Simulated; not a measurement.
`C[O][W](=[O])(=[S])[Cl]` + `BSC(O)O` → `BSC(O)OC` + `[O]=[W]([OH])(=[S])[Cl]`  (substitution at a C–O bond)

Program: an electronic-structure code. Geometries: PBE0-D4/def2-TZVP. ΔE: electronic, gas phase. CCSD(T)/CBS adds triple-zeta CCSD(T) − MP2 to the extrapolated MP2 energy (def2 sets, frozen cores). DFT in def2-TZVPP. B3LYP here is the variant with VWN-RPA as its local correlation; programs differ in this. def2 core potentials past Kr. For W outer-core shells are correlated without core-valence functions, which leaves a few kJ/mol of doubt a bond. Each species was taken in one conformer, which may not be the lowest.

```
                  species  B3LYP-D4 energy (Eh)
`C[O][W](=[O])(=[S])[Cl]`           -1116.24197
                `BSC(O)O`            -614.74865
               `BSC(O)OC`            -654.06885
`[O]=[W]([OH])(=[S])[Cl]`           -1076.92057
```

Task: Work out ΔE.

Result: ΔE = (-654.06885) + (-1076.92057) − (-1116.24197) − (-614.74865) = 0.00120 Eh = +0.8 kcal/mol. CCSD(T)/CBS gives +0.2 kcal/mol.

Largest T1 diagnostic among the species: 0.022, so the coupled-cluster value is less sure than usual.

Wall times of runs on species here: PBE0-D4/def2-TZVP vibrational analysis (2 runs), 61 s to 3.2 min each. They ran on 4 threads of Arm Neoverse V2 or Intel Xeon Platinum 8488C. Shared hosts; development build.
